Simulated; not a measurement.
Worked example: the barrier

An elementary step of CH$_{5}$BFN, closed shell (CH₅BFN ([CH3][B]([NH2])[F]) → CH₄BN ([CH3][B][NH]) + HF; bonds formed: F2–H4; bonds broken: B1–F2, N3–H4). “Start” is the structure reached by relaxing down from the saddle towards the reactants; PBE0-D4/def2-TZVP structures. The saddle:

```xyz
9
angstrom
B 0.0376 -0.2915 -0.0264
F 0.1951 -0.1229 1.8399
N 0.2276 -1.5739 0.1114
H 0.2935 -1.1113 1.4530
C -0.2112 1.1033 -0.6124
H 0.2776 -2.3670 -0.4958
H 0.6153 1.7754 -0.3716
H -1.1243 1.5374 -0.1996
H -0.3113 1.0503 -1.6986
```

Basis: def2-TZVPP and def2-QZVPP; cores frozen in the correlated methods.

Energies in eV:

| quantity | saddle | start |
| --- | --- | --- |
| Hartree–Fock, triple zeta (X = 3) | -5971.15400 | -5974.89912 |
| Hartree–Fock, quadruple zeta (X = 4) | -5971.42900 | -5975.17837 |
| MP2 correlation, X = 3 | -20.69699 | -20.08758 |
| MP2 correlation, X = 4 | -22.27425 | -21.65120 |
| CCSD(T) correlation, X = 3 | -22.08873 | -21.53536 |

**Question.** Work out the barrier at the basis limit: extrapolate Hartree–Fock as E(X) = E∞ + A exp(−7.88 √X) and the MP2 correlation as E(X) = E∞ + B X^−2.97 (the exponents that Neese and Valeev fitted for def2-TZVPP and QZVPP), then add CCSD(T) − MP2 in triple zeta.

**Answer.** Each step is linear, so take the differences first (saddle − start): Hartree–Fock 3.74512 (X = 3) and 3.74937 (X = 4); MP2 correlation -0.60941 and -0.62305; CCSD(T) correlation -0.55337.
Two points give E∞ = E(4) + w [E(4) − E(3)], with w = 1/(exp(7.88 (2 − √3)) − 1) = 0.1377 for Hartree–Fock and w = 1/((4/3)^2.97 − 1) = 0.7407 for the correlation.
Hartree–Fock: 3.74937 + 0.1377 × 0.00425 = 3.7500 eV.
MP2 correlation: -0.62305 + 0.7407 × (-0.01364) = -0.6332 eV.
CCSD(T) − MP2: -0.55337 − (-0.60941) = 0.0560 eV.
Sum: 3.7500 + (-0.6332) + 0.0560 = 3.1728 eV, or 73.17 kcal/mol. Plain CCSD(T) in triple zeta gives 3.1917 eV, so the larger basis shifts the result by -0.0189 eV.

The T1 diagnostic stays at or below 0.015.

Labels in which every atom is bracketed show which atoms are joined, not bond orders.

For scale, one of the runs: CCSD(T)/def2-TZVPP, 194 basis functions, launched by `dft run in.yaml --threads 2 --pin off --events-out ev --progress --plain --max-ram 4352MiB`. The run took 69 s on 2 CPU threads of an Arm Neoverse V1 (shared host), with 2.4 GiB of host memory at its peak.
